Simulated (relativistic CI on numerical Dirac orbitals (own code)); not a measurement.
Slater and spin-orbit integrals, Cn LXVII

Computed by Dirac-Coulomb-Breit CI, KLI orbitals optimised for each configuration, a model potential for QED, unscaled Slater integrals (own radial code, finite nucleus).

Slater integrals F^k, G^k are unscaled and averaged over j, outside the closed core [Ar] 3d10; ζ comes from projecting the Hamiltonian with its Breit term on Σ l·s of the shell.

- 4s2 4p6 4d9 4f: ζ(4d) = 481120, F^2(4d,4f) = 418050, F^4(4d,4f) = 270270, G^1(4d,4f) = 400600, G^3(4d,4f) = 284070, G^5(4d,4f) = 211120, ζ(4f) = 108540 cm⁻¹; <r>(4d) = 0.2402, <r^2>(4d) = 0.06621, <r>(4f) = 0.2197, <r^2>(4f) = 0.05447 (bohr units).
- 4s2 4p5 4d10 4f: ζ(4p) = 4.6638e+06, F^2(4p,4f) = 428010, G^2(4p,4f) = 327760, G^4(4p,4f) = 243210, ζ(4f) = 108290 cm⁻¹; <r>(4p) = 0.2357, <r^2>(4p) = 0.06354, <r>(4f) = 0.2197, <r^2>(4f) = 0.05447 (bohr units).
- 4s 4p6 4d10 4f: G^3(4s,4f) = 318190, ζ(4f) = 109110 cm⁻¹; <r>(4s) = 0.2178, <r^2>(4s) = 0.05376, <r>(4f) = 0.2196, <r^2>(4f) = 0.0544 (bohr units).

Averages of the first 10 configurations, taken without configuration mixing, which lowers the lowest level and can move excited configurations by several eV; other configurations of the list can lie among them:

```json
{"Configuration": "4s2 4p6 4d10", "Parity": "even", "States": "1", "Average energy above the lowest level (eV)": "0.2"}
{"Configuration": "4s2 4p6 4d9 4f", "Parity": "odd", "States": "140", "Average energy above the lowest level (eV)": "480.4"}
{"Configuration": "4s2 4p5 4d10 4f", "Parity": "even", "States": "84", "Average energy above the lowest level (eV)": "1221.6"}
{"Configuration": "4s 4p6 4d10 4f", "Parity": "odd", "States": "28", "Average energy above the lowest level (eV)": "2040.3"}
{"Configuration": "4s2 4p6 4d9 5s", "Parity": "even", "States": "20", "Average energy above the lowest level (eV)": "1295.7"}
{"Configuration": "4s2 4p6 4d9 5p", "Parity": "odd", "States": "60", "Average energy above the lowest level (eV)": "1653.4"}
{"Configuration": "4s2 4p6 4d9 5d", "Parity": "even", "States": "100", "Average energy above the lowest level (eV)": "1981.6"}
{"Configuration": "4s2 4p5 4d10 5s", "Parity": "odd", "States": "12", "Average energy above the lowest level (eV)": "2038.7"}
{"Configuration": "4p6 4d10 4f2", "Parity": "even", "States": "91", "Average energy above the lowest level (eV)": "4085.8"}
{"Configuration": "4p6 4d9 4f3", "Parity": "odd", "States": "3640", "Average energy above the lowest level (eV)": "4567.5"}
```

The calculation behind this took 1.5 s on one thread of Intel Xeon 6975P-C (Granite Rapids). The host was shared, so the time is rough.
